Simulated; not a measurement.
The structure below was handed to an optimiser as a first guess. BH3N (intended: SMILES B[NH]), all coordinates scaled by 0.88.

```xyz
5

B     -0.3996     0.0159     0.0066
N      0.7105    -0.2792    -0.0238
H     -1.1651    -0.6836    -0.0260
H     -0.7065     1.0133     0.0659
H      1.5607    -0.0664    -0.0228
```
Charge 0, spin multiplicity 2.

The numbers are results of Hartree-Fock/def2-TZVP, unrestricted, not measurements.

After 26 energy evaluations the energy has fallen by 64.9 kcal/mol and the intended bonds are there. The end point (Cs): minimum.

Final geometry:
Bond lengths (Å): B1–N2 1.393, B1–H3 1.193, B1–H4 1.193, N2–H5 0.996; angles (°): N2–B1–H3 119.3, N2–B1–H4 119.3, H3–B1–H4 121.2, B1–N2–H5 133.1.

Another start of this set ends 6.29 kcal/mol lower at this level ([BH]N; Cs). At the end point <S²> = 0.77. Bonds are judged by distance (1.2 times the sum of covalent radii, 1.32 for bridging hydrogen, 1.5 where pieces are held stiffly; atoms across a flat four-ring of two O, N, S or halogen bridges, and doubly bridged s-block atoms, are not joined).
